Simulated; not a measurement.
Ionisation ladder of actinium, from Ac LXVII to Ac LXXXVI. Each ion is in the ground configuration listed by NIST, and IE = E(next ion) - E(this ion). All-electron calculation, non-relativistic Kohn-Sham, TPSS, spin-polarised, spherical densities, point nucleus; open shells are filled with parallel spins first (spin-orbit coupling, left out, can overturn this in heavy ions); meta-GGA in the generalised Kohn-Sham scheme; relativity is left out, which matters for an element this heavy. Program: a radial shooting solver on a logarithmic mesh with Libxc functionals.

species     configuration  E (hartree)  IE, Delta-SCF (eV)  -e(HOMO) (eV)     HOMO  <r> HOMO (bohr)  IE, NIST (eV)    kind  error (eV)
Ac LXVII         [Ar] 3d5  -19284.2916              7639.8         7557.1    3d up            0.138           7600  theory       +39.8
Ac LXVIII        [Ar] 3d4  -19003.5348              7805.7         7722.6    3d up            0.137           7950  theory      -144.3
Ac LXIX          [Ar] 3d3  -18716.6802              7972.4         7888.9    3d up            0.136           8120  theory      -147.6
Ac LXX           [Ar] 3d2  -18423.7009              8139.6         8055.9    3d up            0.135           8310  theory      -170.4
Ac LXXI          [Ar] 3d1  -18124.5758              8307.2         8223.4    3d up            0.135           8480  theory      -172.8
Ac LXXII             [Ar]  -17819.2935              8767.4         8696.4       3p            0.156           8970  theory      -202.6
Ac LXXIII    [Ne] 3s2 3p5  -17497.0959              8908.5         8838.3  3p down            0.156           9120  theory      -211.5
Ac LXXIV     [Ne] 3s2 3p4  -17169.7145              9046.6         8978.3  3p down            0.155           9290  theory      -243.4
Ac LXXV      [Ne] 3s2 3p3  -16837.2582              9233.8         9161.5    3p up            0.155           9440  theory      -206.2
Ac LXXVI     [Ne] 3s2 3p2  -16497.9208              9377.4         9305.9    3p up            0.154          10480  theory     -1102.6
Ac LXXVII    [Ne] 3s2 3p1  -16153.3080              9517.9         9448.4    3p up            0.153          10660  theory     -1142.1
Ac LXXVIII       [Ne] 3s2  -15803.5318              9810.1         9751.7       3s            0.163          11030  theory     -1219.9
Ac LXXIX         [Ne] 3s1  -15443.0171              9959.1         9900.4    3s up            0.162          11200  theory     -1240.9
Ac LXXX              [Ne]  -15077.0272               23098          22908       2p           0.0591          23480  theory      -382.2
Ac LXXXI     [He] 2s2 2p5  -14228.1978               23475          23287  2p down           0.0588          23890  theory      -415.3
Ac LXXXII    [He] 2s2 2p4  -13365.5178               23841          23661  2p down           0.0586          24340  theory      -499.1
Ac LXXXIII   [He] 2s2 2p3  -12489.3790               24350          24156    2p up           0.0582          24760  theory      -410.2
Ac LXXXIV    [He] 2s2 2p2  -11594.5393               24735          24543    2p up           0.0579          28610  theory     -3874.8
Ac LXXXV     [He] 2s2 2p1  -10685.5376               25110          24925    2p up           0.0577          29160  theory     -4050.4
Ac LXXXVI        [He] 2s2   -9762.7773               25635          25504       2s           0.0686          29850  theory     -4215.4

Reference values: NIST Atomic Spectra Database (exp. = measured, semi-emp. = semi-empirical, theory = theoretical value adopted there). The ionisation energy per charge of the ion left behind rises most, in proportion, at Ac LXXX ([Ne]), from 126.06 to 288.72 eV. Relativity is left out here, which matters for elements this heavy. Open shells are spherical and high-spin; term and fine-structure splittings are not resolved.

Run times: 21 timed runs behind this took 0.05 to 0.45 s of wall time each (median 0.08 s), on one thread (processor not recorded).
